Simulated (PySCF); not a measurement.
## Gas-phase XPS of C(SiH3)4, computed

Compound: C(SiH3)4, CH12Si4.
Z-matrix (Å and degrees, PBE0-D3(BJ)/def2-SVP geometry), rows numbered from 1:
```
C 
Si  1  1.8914
Si  1  1.8914  2  109.41
Si  1  1.8920  2  109.36  3   120.15
Si  1  1.8910  2  109.37  3  -119.89
H   2  1.4956  1  110.21  3   -61.21
H   2  1.4955  1  110.20  3    58.83
H   2  1.4955  1  110.20  3   178.84
H   3  1.4949  1  110.27  2  -179.55
H   3  1.4955  1  110.08  2   -59.59
H   3  1.4956  1  110.15  2    60.43
H   4  1.4955  1  110.16  2   -59.97
H   4  1.4956  1  110.07  2    59.96
H   4  1.4955  1  110.22  2  -179.92
H   5  1.4956  1  110.19  2   -60.91
H   5  1.4952  1  110.24  2   179.05
H   5  1.4957  1  110.18  2    59.11
```

Theory: delta-SCF UKS SCAN, pcX-2 on the ionised atom, pcseg-1 elsewhere, spin-free X2C (PySCF). Vertical ΔSCF values, vacuum level as zero.

Task: List the computed XPS lines with their assignment.

Result: 
```
        atom(s)  bonded to     level  binding energy (eV)  2p1/2 (eV)  count
             C1       4 Si      C 1s               289.55           –      1
Si2/Si3/Si4/Si5  C and 3 H  Si 2p3/2               106.77      107.39      4
Si2/Si3/Si4/Si5  C and 3 H     Si 1s              1846.58           –      4
```

Task: Which photon energy gives electrons from Si 2p3/2 of Si2/Si3/Si4/Si5 a kinetic energy of 100 eV, and what is their de Broglie wavelength?

Result: hν = 106.77 + 100 = 206.77 eV, recoil neglected; λ = 12.264 Å/√(E/eV) = 1.23 Å.

The first atom of each set that the bonding makes equivalent was ionised and stands for the set. For 2p shells one spin-free hole was relaxed; a mean-field spin–orbit operator and the ground-state splitting of the three 2p orbitals were then diagonalised within the shell. The shell's mean is (2 × 2p3/2 + 2p1/2)/3, and the degeneracies 2j + 1 give areas of 2:1. 2p1/2 minus 2p3/2 (ligand field included): Si 0.62 eV. Geometry: PBE0-D3(BJ)/def2-SVP; no solvent, vibrations or thermal averaging.

The PySCF run behind this (17 atoms in its input) took 52 s of wall time on one thread of AMD EPYC, with a peak memory of 0.62 GiB. The host was shared, so the time is rough.
